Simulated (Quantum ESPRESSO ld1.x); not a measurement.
Question: Species: Np23+. Configuration: [Xe] 4f14 5d2. Method: Dirac Kohn-Sham, LDA (Slater exchange, Perdew-Zunger correlation), spin-unpolarised, spherical densities, point nucleus; open shells are shared between the two j in proportion to 2j + 1; computed with ld1.x of Quantum ESPRESSO 7.5.

Spin-orbit splittings of the eigenvalues, e(l+1/2) - e(l-1/2), with zeta = 2 splitting/(2l+1) and mean radii in bohr:

shell  occ.  splitting (eV)  zeta (eV)  <r> j=l-1/2  <r> j=l+1/2
2p        6            4039       2692      0.04494      0.05531
3p        6           934.7      623.1       0.1359       0.1545
3d       10           188.7      75.49       0.1330       0.1385
4p        6           247.7      165.2       0.3113       0.3475
4d       10               ?          ?       0.3428       0.3534
4f       14           12.24      3.497       0.3387       0.3437
5p        6           69.63      46.42       0.6417       0.7016
5d        2           12.28      4.913       0.7418       0.7583

Estimate the 4d splitting.

Answer: 45.75 eV (zeta = 18.30 eV).

Cost: the run behind this took 1.6 s of wall time on one thread (processor not recorded).
